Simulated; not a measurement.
Consider the substitution at a C–B bond: `CBC1[SiH2][SiH2]1` + CH₃SH → `CSC1[SiH2][SiH2]1` + `BC`.

Isolated molecules relaxed with PBE0-D4/def2-TZVP; ΔE leaves out vibrations. CCSD(T)/CBS adds triple-zeta CCSD(T) − MP2 to the extrapolated MP2 energy (def2 sets, frozen cores). This one scheme is used for every species. Functionals use def2-TZVPP. B3LYP here is the variant with VWN-RPA as its local correlation; programs differ in this. One conformer a species, not always the lowest.

Task: Is it downhill or uphill in electronic energy at CCSD(T)/CBS, and by how much? (Best estimate.)

Result: the program gave: Uphill: ΔE = +94.3 kJ/mol.

Task: What do these levels give: PBE-D4, PBE0, B3LYP, HF/def2-QZVPP, HF/CBS(def2), MP2/CBS(def2)? (Best estimate.)

Result: The calculation gave: PBE-D4 94.8, PBE0 99.5, B3LYP 97.1, HF/def2-QZVPP 94.8, HF/CBS(def2) 94.7, MP2/CBS(def2) 91.2 kJ/mol.

Largest T1 diagnostic among the species: 0.013.

The D4 term adds −5.2 kJ/mol with B3LYP and −2.6 kJ/mol with PBE0; it sums over pairs of atoms, weighted by their polarisabilities, and B3LYP, whose exchange is more repulsive, gets the larger term.

Wall-clock times of runs on species here (6 to 14 atoms): PBE-D4/def2-TZVPP single point (4 runs), 0.4 to 4.2 s each; CCSD(T)/def2-TZVPP single point (4 runs), 1.4 s to 12 min each. They ran on 2 to 4 threads of various Arm Neoverse and Intel Xeon processors (where recorded). Some hosts were shared, so the times are rough. The program was a development build.
